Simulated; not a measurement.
Nudged elastic band run: CH₅AlMgSi

Input file:

```yaml
crystal:
  periodic: [false, false, false]
  atoms:
    - { symbol: Mg, position_ang: [-1.57803, 1.290628, -0.902147] }
    - { symbol: C, position_ang: [-0.157958, 0.048594, -0.06579] }
    - { symbol: Al, position_ang: [1.588416, 0.713909, 0.337745] }
    - { symbol: Si, position_ang: [-0.473907, -1.580645, 0.287419] }
    - { symbol: H, position_ang: [-2.763841, 2.302382, -1.59216] }
    - { symbol: H, position_ang: [1.945029, 2.235182, 0.024332] }
    - { symbol: H, position_ang: [2.728493, -0.185424, 0.9821] }
    - { symbol: H, position_ang: [-1.761563, -2.27548, 0.04536] }
    - { symbol: H, position_ang: [0.473362, -2.549155, 0.883131] }
magnetization:
  spin_polarized: true
basis:
  gaussian: { orbitals: def2-SVP }
hamiltonian:
  xc: hf
neb:
  order_check: false
  images: 5
  f_tol: 0.05
  max_iterations: 60
  final_atoms:
    - { symbol: Mg, position_ang: [-1.08431372, 0.72590286, -0.74963279] }
    - { symbol: C, position_ang: [0.2807655, -1.04833434, -0.26547072] }
    - { symbol: Al, position_ang: [1.40372153, 0.31215552, 0.46339845] }
    - { symbol: Si, position_ang: [-1.11144742, -1.69372314, 0.69546421] }
    - { symbol: H, position_ang: [-1.97086435, 1.77776229, -1.75212465] }
    - { symbol: H, position_ang: [0.47454345, 1.64417528, 0.53725124] }
    - { symbol: H, position_ang: [2.92131639, 0.38516112, 0.85298774] }
    - { symbol: H, position_ang: [-1.74470569, -0.2450639, 0.96733594] }
    - { symbol: H, position_ang: [0.83098531, -1.85804468, -0.74921942] }
  initial_path:
    images:
      - { positions_ang: [[-1.57803, 1.290628, -0.902147], [-0.157958, 0.048594, -0.06579], [1.588416, 0.713909, 0.337745], [-0.473907, -1.580645, 0.287419], [-2.763841, 2.302382, -1.59216], [1.945029, 2.235182, 0.024332], [2.728493, -0.185424, 0.9821], [-1.761563, -2.27548, 0.04536], [0.473362, -2.549155, 0.883131]] }
      - { positions_ang: [[-1.40972716, 1.25909851, -0.83888965], [-0.10052768, -0.1173333, -0.00168605], [1.59107457, 0.67237352, 0.35059361], [-0.60818024, -1.70700638, 0.27960804], [-2.62817128, 2.2103588, -1.51759925], [1.80771287, 2.20513936, -0.01393534], [2.83102986, -0.00618248, 0.96780709], [-1.93745421, -2.26153054, -0.01800261], [0.45424426, -2.25492649, 0.79209416]] }
      - { positions_ang: [[-1.24142432, 1.22756902, -0.77563231], [-0.04309737, -0.28326061, 0.06241791], [1.59373315, 0.63083805, 0.36344222], [-0.74245348, -1.83336776, 0.27179708], [-2.49250156, 2.1183356, -1.4430385], [1.67039674, 2.17509672, -0.05220267], [2.93356673, 0.17305904, 0.95351418], [-2.11334542, -2.24758109, -0.08136522], [0.43512652, -1.96069797, 0.70105731]] }
      - { positions_ang: [[-1.07312148, 1.19603953, -0.71237496], [0.01433295, -0.44918791, 0.12652186], [1.59639172, 0.58930257, 0.37629082], [-0.87672671, -1.95972914, 0.26398612], [-2.35683184, 2.0263124, -1.36847774], [1.53308062, 2.14505409, -0.09047001], [3.03610359, 0.35230055, 0.93922127], [-2.28923663, -2.23363163, -0.14472783], [0.41600878, -1.66646946, 0.61002047]] }
      - { positions_ang: [[-1.07685222, 1.0393273, -0.72479424], [0.1031438, -0.64890339, -0.00414233], [1.53216832, 0.49692022, 0.4053267], [-0.95496695, -1.87106047, 0.40781215], [-2.22817601, 1.94346236, -1.49636005], [1.18023489, 1.97809449, 0.11877041], [2.99784119, 0.36325408, 0.91047676], [-2.10772631, -1.57077572, 0.22596009], [0.55433429, -1.73032786, 0.1569405]] }
      - { positions_ang: [[-1.08058297, 0.88261508, -0.73721351], [0.19195465, -0.84861886, -0.13480653], [1.46794493, 0.40453787, 0.43436258], [-1.03320719, -1.7823918, 0.55163818], [-2.09952018, 1.86061232, -1.62424235], [0.82738917, 1.81113488, 0.32801082], [2.95957879, 0.3742076, 0.88173225], [-1.926216, -0.90791981, 0.59664802], [0.6926598, -1.79418627, -0.29613946]] }
      - { positions_ang: [[-1.08431372, 0.72590286, -0.74963279], [0.2807655, -1.04833434, -0.26547072], [1.40372153, 0.31215552, 0.46339845], [-1.11144742, -1.69372314, 0.69546421], [-1.97086435, 1.77776229, -1.75212465], [0.47454345, 1.64417528, 0.53725124], [2.92131639, 0.38516112, 0.85298774], [-1.74470569, -0.2450639, 0.96733594], [0.83098531, -1.85804468, -0.74921942]] }
```

Launched with:

```bash
$ dft run input.yaml --threads 2 --pin off --max-ram 3072MiB --backend cpu --events-out ev --progress --plain --runs-dir out
```

Output, in part (warnings, iteration lines, the closing report on the highest movable image, with atoms numbered from 0):

```
NEB end point (image 0): max|allowed force component| = 1.314e-2 eV/Å (the criterion of neb.relax_end_points is 1.000e-2)
NEB end point (image 6): max|allowed force component| = 8.245e-3 eV/Å (the criterion of neb.relax_end_points is 1.000e-2)
NEB iter   1: max|band force component| = 1.019e1 eV/Å  barrier→ = 4.1766 eV  barrier← = 4.1875 eV  Δτ_max = 0.1999 Å  (1002 SCF iters)
NEB iter   2: max|band force component| = 3.869e0 eV/Å  barrier→ = 3.0525 eV  barrier← = 3.0633 eV  Δτ_max = 0.2000 Å  (248 SCF iters)
NEB iter   3: max|band force component| = 2.457e0 eV/Å  barrier→ = 2.6389 eV  barrier← = 2.6498 eV  Δτ_max = 0.1991 Å  (318 SCF iters)
NEB iter   4: max|band force component| = 1.624e0 eV/Å  barrier→ = 2.3421 eV  barrier← = 2.3530 eV  Δτ_max = 0.1962 Å  (308 SCF iters)
NEB iter   5: max|band force component| = 1.318e0 eV/Å  barrier→ = 1.5998 eV  barrier← = 1.6107 eV  Δτ_max = 0.2000 Å  (243 SCF iters)
NEB iter   6: max|band force component| = 8.593e-1 eV/Å  barrier→ = 1.4809 eV  barrier← = 1.4918 eV  Δτ_max = 0.2000 Å  (227 SCF iters)
NEB iter   7: max|band force component| = 1.760e0 eV/Å  barrier→ = 1.3815 eV  barrier← = 1.3924 eV  CI = image 2  Δτ_max = 0.1988 Å  (246 SCF iters)
NEB iter   8: max|band force component| = 1.888e0 eV/Å  barrier→ = 1.4435 eV  barrier← = 1.4544 eV  CI = image 2  Δτ_max = 0.2000 Å  (267 SCF iters)
NEB iter   9: max|band force component| = 2.246e0 eV/Å  barrier→ = 2.0144 eV  barrier← = 2.0253 eV  CI = image 2  Δτ_max = 0.2000 Å  (245 SCF iters)
NEB iter  10: max|band force component| = 1.834e0 eV/Å  barrier→ = 2.1831 eV  barrier← = 2.1940 eV  CI = image 2  Δτ_max = 0.1991 Å  (253 SCF iters)
NEB iter  11: max|band force component| = 1.495e0 eV/Å  barrier→ = 2.2925 eV  barrier← = 2.3033 eV  CI = image 2  Δτ_max = 0.1997 Å  (334 SCF iters)
NEB iter  12: max|band force component| = 1.053e0 eV/Å  barrier→ = 2.4170 eV  barrier← = 2.4278 eV  CI = image 2  Δτ_max = 0.1666 Å  (250 SCF iters)
NEB iter  13: max|band force component| = 5.200e-1 eV/Å  barrier→ = 2.3152 eV  barrier← = 2.3261 eV  CI = image 2  Δτ_max = 0.2000 Å  (274 SCF iters)
NEB iter  14: max|band force component| = 4.745e-1 eV/Å  barrier→ = 2.2341 eV  barrier← = 2.2450 eV  CI = image 2  Δτ_max = 0.0999 Å  (250 SCF iters)
NEB iter  15: max|band force component| = 3.667e-1 eV/Å  barrier→ = 2.2057 eV  barrier← = 2.2166 eV  CI = image 2  Δτ_max = 0.0996 Å  (272 SCF iters)
NEB iter  16: max|band force component| = 3.341e-1 eV/Å  barrier→ = 2.1777 eV  barrier← = 2.1886 eV  CI = image 2  Δτ_max = 0.0995 Å  (255 SCF iters)
NEB iter  17: max|band force component| = 2.808e-1 eV/Å  barrier→ = 2.1487 eV  barrier← = 2.1596 eV  CI = image 2  Δτ_max = 0.0999 Å  (288 SCF iters)
NEB iter  18: max|band force component| = 1.690e-1 eV/Å  barrier→ = 2.1261 eV  barrier← = 2.1370 eV  CI = image 2  Δτ_max = 0.0999 Å  (252 SCF iters)
NEB iter  19: max|band force component| = 9.132e-2 eV/Å  barrier→ = 2.1122 eV  barrier← = 2.1231 eV  CI = image 2  Δτ_max = 0.0999 Å  (296 SCF iters)
NEB iter  20: max|band force component| = 3.315e-1 eV/Å  barrier→ = 2.1072 eV  barrier← = 2.1181 eV  CI = image 2  Δτ_max = 0.0501 Å  (311 SCF iters)
NEB iter  21: max|band force component| = 1.384e-1 eV/Å  barrier→ = 2.1053 eV  barrier← = 2.1162 eV  CI = image 2  Δτ_max = 0.0999 Å  (275 SCF iters)
NEB iter  22: max|band force component| = 9.391e-2 eV/Å  barrier→ = 2.1028 eV  barrier← = 2.1137 eV  CI = image 2  Δτ_max = 0.0928 Å  (303 SCF iters)
NEB iter  23: max|band force component| = 5.012e-2 eV/Å  barrier→ = 2.1021 eV  barrier← = 2.1130 eV  CI = image 2  Δτ_max = 0.0489 Å  (278 SCF iters)
NEB iter  24: max|band force component| = 1.335e-1 eV/Å  barrier→ = 2.1041 eV  barrier← = 2.1150 eV  CI = image 2  Δτ_max = 0.0211 Å  (274 SCF iters)
NEB iter  25: max|band force component| = 2.137e-2 eV/Å  barrier→ = 2.1018 eV  barrier← = 2.1127 eV  CI = image 2  Δτ_max = 0.0000 Å  (954 SCF iters)
Total energy: -20975.15738161 eV, -770.8228163020 hartree
Atom 0 at    -1.583275     0.310018    -1.072100 Å, force    -0.006751    -0.007676    -0.007317 eV/Å
Atom 1 at     0.042817     0.060506     0.374018 Å, force     0.016630    -0.003021     0.002816 eV/Å
Atom 2 at     1.808233     0.805893     0.650492 Å, force    -0.000885    -0.005948     0.005994 eV/Å
Atom 3 at    -0.875769    -1.407811     1.007640 Å, force     0.016193    -0.016694     0.011363 eV/Å
Atom 4 at    -2.403513     1.086872    -2.340213 Å, force    -0.004124     0.008122     0.001475 eV/Å
Atom 5 at     1.949490     1.981294     1.693788 Å, force    -0.003133     0.001054    -0.009781 eV/Å
Atom 6 at     3.017953     0.285296    -0.216555 Å, force    -0.000505    -0.001623     0.000353 eV/Å
Atom 7 at    -2.114884    -1.291988    -0.013835 Å, force    -0.011643     0.003267    -0.019366 eV/Å
Atom 8 at     0.158949    -1.830088    -0.083245 Å, force    -0.005782     0.022519     0.014462 eV/Å
Dipole moment:     0.166890     0.071617     0.065560 e Å
```

The forces met the threshold. Neighbouring images differ by up to 1.9 eV, so the band resolves the path poorly. A vibrational analysis at the climbing image gives one clearly imaginary mode, 1373i cm⁻¹: a first-order saddle point.

Final band (atoms are numbered from 1 in the order of the input):

| image | path coordinate (Å) | energy (kcal/mol) | Si4–H9 (Å) | C2–H9 (Å) |
| --- | --- | --- | --- | --- |
| 0 | 0.00 | 0.0 | 1.48 | 2.84 |
| 1 | 2.01 | 3.7 | 1.47 | 2.85 |
| 2 | 4.02 | 48.5 | 1.56 | 1.95 |
| 3 | 5.28 | 7.3 | 2.42 | 1.11 |
| 4 | 6.55 | 5.7 | 2.41 | 1.10 |
| 5 | 7.81 | 1.3 | 2.43 | 1.09 |
| 6 | 9.07 | -0.3 | 2.43 | 1.09 |

The run took 3.2 min on 2 threads of Intel(R) Xeon(R) Platinum 8488C (Sapphire Rapids) (shared host), peak memory 0.27 GiB.
